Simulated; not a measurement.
Reactions of C4H10S, SMILES `CSC(C)C`.

Program: an electronic-structure code. Geometries: PBE0-D4/def2-TZVP. ΔE: electronic, gas phase. CCSD(T)/CBS is the MP2 limit (def2-TZVPP, def2-QZVPP) plus CCSD(T) − MP2 in def2-TZVPP, frozen cores. This one scheme is used for every species. Elements past krypton have def2 core potentials. For As, Sn outer-core shells are correlated without core-valence functions, which leaves a few kJ/mol of doubt a bond. Scalar relativity is left out up to krypton. One conformer a species, not always the lowest.

**Question.** Order these by ΔE at CCSD(T)/CBS, lowest first. (Best estimate.)
A. `CSC(C)C` + CH₄ → `CC(C)C` + CH₃SH
B. `CSC(C)C` + `CC(N)=O` → `CNC(C)=O` + `CCSC`
C. `CSC(C)C` + `[SiH3]N[AsH2]` → `C[AsH]N[SiH3]` + `CCSC`
D. `CSC(C)C` + `[OH][Sn]([F])([F])[F]` → `C[O][Sn]([F])([F])[F]` + `CC(C)S`

**Answer.** C (-18.9 kJ/mol), A (+7.3 kJ/mol), B (+27.3 kJ/mol), D (+51.6 kJ/mol).

Largest T1 diagnostic: 0.015, for `[OH][Sn]([F])([F])[F]`.

Wall times of runs on species here: PBE0-D4/def2-TZVP vibrational analysis (11 runs), 1.7 s to 4.4 min each. They ran on 2 to 4 threads of various Arm Neoverse and Intel Xeon processors (where recorded). Some shared hosts; development build.
